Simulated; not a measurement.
Reaction (hydrogenolysis of a Ga–N bond): `C[SiH2][GaH][NH2]` + H₂ → `C[SiH2][GaH2]` + NH₃

Computed with an electronic-structure code on PBE0-D4/def2-TZVP structures; ΔE is electronic, products minus reactants. CCSD(T)/CBS is the MP2 limit (def2-TZVPP, def2-QZVPP) plus CCSD(T) − MP2 in def2-TZVPP, frozen cores. This one scheme is used for every species. Functionals use def2-TZVPP. For Ga outer-core shells are correlated without core-valence functions, which leaves a few kJ/mol of doubt a bond. Scalar relativity is left out up to krypton. One conformer a species, not always the lowest.

`C[SiH2][GaH][NH2]`:

```xyz
12

C     1.729    0.653   -1.300
Si    0.979    0.140    0.348
Ga   -1.183   -0.888    0.114
N    -2.510   -0.337    1.230
H     2.722    1.086   -1.156
H     1.104    1.397   -1.799
H     1.826   -0.207   -1.966
H     1.900   -0.824    1.021
H     0.888    1.330    1.245
H    -1.617   -2.004   -0.903
H    -2.394    0.369    1.937
H    -3.443   -0.714    1.228
```

H₂:

Z-matrix (Å, degrees):
```
H
H 1 0.746
```

`C[SiH2][GaH2]`:

Z-matrix (Å, degrees):
```
C
Si 1 1.880
H 1 1.092 2 110.8
H 1 1.092 2 111.0 3 120.2
H 1 1.092 2 110.8 3 -119.6
Ga 2 2.414 1 114.4 3 59.8
H 2 1.494 1 109.6 3 -178.2
H 2 1.494 1 109.6 3 -62.2
H 6 1.575 2 120.8 1 -179.9
H 6 1.577 2 122.1 1 0.1
```

NH₃:

```xyz
4

N     0.259    0.047   -0.102
H    -0.312   -0.479   -0.753
H     0.285   -0.480    0.763
H    -0.231    0.912    0.092
```

```json
{"level": "LDA (SPW92)", "ΔE (kJ/mol)": "41.3"}
{"level": "r2SCAN0", "ΔE (kJ/mol)": "33.7"}
{"level": "LC-ωPBE", "ΔE (kJ/mol)": "30.8"}
{"level": "CCSD(T)/def2-TZVPP", "ΔE (kJ/mol)": "38.8"}
```

(1) What does CCSD(T)/CBS give? (Best estimate.)

(2) What do rigid-rotor, harmonic-oscillator terms from PBE0-D4/def2-TZVP frequencies (298.15 K, 1 bar) make of the CCSD(T)/CBS value? (Estimate.)

Largest T1 diagnostic among the species: 0.014.

Answers

(1) Computed: +42.9 kJ/mol. The listed levels differ from it by -1.6, -9.2, -12.1, -4.1 kJ/mol.

(2) The calculation gave: ΔZPE = +12.0 kJ/mol, ΔH = +52.7 kJ/mol, ΔS = 29 J/(mol·K), ΔG = +44.1 kJ/mol. Modes under 50 cm⁻¹ make the entropy rough.

In def2-TZVPP, CCSD(T) changes the Hartree–Fock value by +24.1 kJ/mol (the triples alone add +5.2 kJ/mol) and MP2 changes it by +32.0 kJ/mol. From r2SCAN to r2SCAN0 (25 % exact exchange), in def2-TZVPP and without D4, ΔE moves by −5.9 kJ/mol. Leaving LDA and LC-ωPBE aside and taking each functional with its dispersion term where it has one, the values, not all of them listed here, spread over 17.6 kJ/mol, from B97M-V to BLYP-D4. LDA lies +7.3 kJ/mol from PBE without D4.

CCSD(T)/CBS has its own doubt, a few kJ/mol and more with outer-core shells, so smaller differences from it don't rank the levels.

Wall-clock times of runs on species here (2 to 12 atoms): BLYP-D4/def2-TZVPP single point (4 runs), 0.1 to 3.2 s each on 2 to 4 threads; LC-wPBE/def2-TZVPP single point (3 runs), 0.75 to 4 s each on 2 to 4 threads; CCSD(T)/def2-QZVPP single point (2 runs), 0.15 to 10 s each on 2 threads; MP2/def2-QZVPP single point (2 runs), 30 to 33 s each on 2 to 4 threads; CCSD(T)/def2-TZVPP single point (4 runs), 0.1 s to 3.8 min each on 2 to 4 threads; PBE0-D4/def2-TZVP vibrational analysis (4 runs), 0.15 s to 3.1 min each on 2 to 4 threads. They ran on AMD EPYC 7R13 or Arm Neoverse V1 (where recorded). Some hosts were shared with other jobs. The program was a development build.
